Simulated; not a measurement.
Results of a calculation; reference values are marked as such.
Ionisation of Bk+, [Rn] 5f9 7s1, to Bk2+, [Rn] 5f9, under several functionals. Scalar-relativistic Kohn-Sham, spin-polarised, spherical densities, finite nucleus; open shells are filled with parallel spins first (spin-orbit coupling, left out, can overturn this in heavy ions); a radial shooting solver on a logarithmic mesh with Libxc functionals. The NIST Atomic Spectra Database gives 11.9 eV (semi-empirical). Rank these functionals by the error of their Delta-SCF ionisation energy: exchange-only PBE; SOGGA; MS2 meta-GGA; BLYP; LDA (Slater exchange, VWN5 correlation).

Answer. From best to worst: exchange-only PBE 12.130 eV (+0.230); SOGGA 12.343 eV (+0.443); MS2 meta-GGA 12.377 eV (+0.477); BLYP 12.512 eV (+0.612); LDA (Slater exchange, VWN5 correlation) 12.722 eV (+0.822). Open shells are spherical and high-spin; term and fine-structure splittings are not resolved. Spin-orbit splitting is averaged out at the scalar-relativistic level.

Run times: 10 timed runs behind this took 0.35 to 0.41 s of wall time each (median 0.36 s), on one thread (processor not recorded).
